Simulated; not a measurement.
One change: `CC/C=[CH]/[AlH2]` becomes `[AlH2]/[CH]=[CH]/[SnH3]`.

PBE0-D4/def2-TZVP geometries, multiplicity 1. Each molecule was computed in one conformer, which needn't be the lowest.

Elements past krypton have def2 core potentials.

```json
{"property": "HOMO–LUMO gap (PBE0/def2-TZVPP) / eV", "`CC/C=[CH]/[AlH2]`": "6.17"}
{"property": "HOMO–LUMO gap (B3LYP/def2-TZVPP) / eV", "`CC/C=[CH]/[AlH2]`": "5.74"}
{"property": "LUMO energy (B3LYP/def2-TZVPP) / eV", "`CC/C=[CH]/[AlH2]`": "-1.68"}
{"property": "LUMO energy (PBE0/def2-TZVPP) / eV", "`CC/C=[CH]/[AlH2]`": "-1.47"}
{"property": "size of the dipole moment (B3LYP/def2-TZVPP) / D", "`CC/C=[CH]/[AlH2]`": "1.59"}
{"property": "HOMO energy (B3LYP/def2-TZVPP) / eV", "`CC/C=[CH]/[AlH2]`": "-7.42"}
```

(1) Give the same properties after the change, and the shifts. (Estimate.)

Answers

(1) The program gave:
```
                                        property  `[AlH2]/[CH]=[CH]/[SnH3]`  shift
            HOMO–LUMO gap (PBE0/def2-TZVPP) / eV                       5.53  -0.64
           HOMO–LUMO gap (B3LYP/def2-TZVPP) / eV                       5.16  -0.58
             LUMO energy (B3LYP/def2-TZVPP) / eV                      -2.05  -0.37
              LUMO energy (PBE0/def2-TZVPP) / eV                      -1.85  -0.38
size of the dipole moment (B3LYP/def2-TZVPP) / D                       0.17  -1.42
             HOMO energy (B3LYP/def2-TZVPP) / eV                      -7.21   0.21
```

With PBE0 the HOMO rises by 0.26 eV and the LUMO falls by 0.38 eV, so the gap narrows by about 0.64 eV. PBE moves the HOMO by 0.36 eV and ωB97M-V by 0.35 eV. Dipoles are sizes alone; their direction can turn.

B3LYP here is the variant with VWN-RPA as its local correlation; programs differ in this.

Positive LUMOs are unbound, so they and the gaps depend on the basis.

Wall-clock times of runs on species here (11 to 14 atoms): PBE0-D4/def2-TZVPP single point (2 runs), 3.4 s each; wB97M-V/def2-TZVPP single point (2 runs), 14 s each; PBE0-D4/def2-TZVP relaxation (2 runs), 31 to 37 s each. They ran on 4 threads of Arm Neoverse V1. The hosts were shared with other jobs. The program was a development build.
